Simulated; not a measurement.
Reactions of `C[SiH2]O`.

Calculated with an electronic-structure code (gas phase, PBE0-D4/def2-TZVP geometries, no zero-point term in ΔE). CBS: MP2 limit from def2 TZ/QZ plus the TZ coupled-cluster correction, frozen cores. Small cases extrapolate CCSD(T) itself. No spin–orbit coupling; open shells (•) take unrestricted orbitals. Bonds to Se are less sure, by a few kJ/mol each and by 10 to 20 or more in all where they break to atoms, as the def2 sets lack core-valence functions. Scalar relativity is left out up to krypton. Each species was taken in one conformer, which may not be the lowest.

Question: Order these by ΔE at CCSD(T)/CBS, lowest first. (Estimate.)
A. `C[SiH2]O` + `PS` → `O[SiH2]PS` + CH₄
B. `C[SiH2]O` + `CBNC=[Se]` → `CBN[SiH2]C` + `OC=[Se]`
C. `C[SiH2]O` → `[CH2][SiH2]O`• + H•
D. `C[SiH2]O` + `C[O][Al]([NH2])[NH2]` → `C[SiH](N)O` + `C[O][AlH][NH2]`
E. `C[SiH2]O` + `FB(S)Cl` → `O[SiH2]B(F)Cl` + CH₃SH
F. `C[SiH2]O` + `BS` → `BS[SiH2]C` + H₂O
G. `C[SiH2]O` → H₂ + `C[Si]O`
H. `C[SiH2]O` + `OB[NH][AlH2]` → `C[SiH2]B[NH][AlH2]` + hydrogen peroxide

Answer: A (-27.8 kJ/mol), D (+12.9 kJ/mol), F (+33.2 kJ/mol), B (+80.2 kJ/mol), E (+147.2 kJ/mol), G (+202.8 kJ/mol), C (+454.7 kJ/mol), H (+586.1 kJ/mol).

Largest T1 diagnostic: 0.017, for `CBNC=[Se]`.

Extrapolated directly: `C[SiH2]O` → H₂ + `C[Si]O`.

Wall times of runs on species here (2 to 15 atoms): PBE0-D4/def2-TZVP relaxation (22 runs), 0.15 to 83 s each; PBE0-D4/def2-TZVP vibrational analysis (20 runs), 0.15 s to 7.5 min each. They ran on 2 to 4 threads of various AMD EPYC, Arm Neoverse and Intel Xeon processors (where recorded). Some hosts were shared, so the times are rough. The program was a development build.
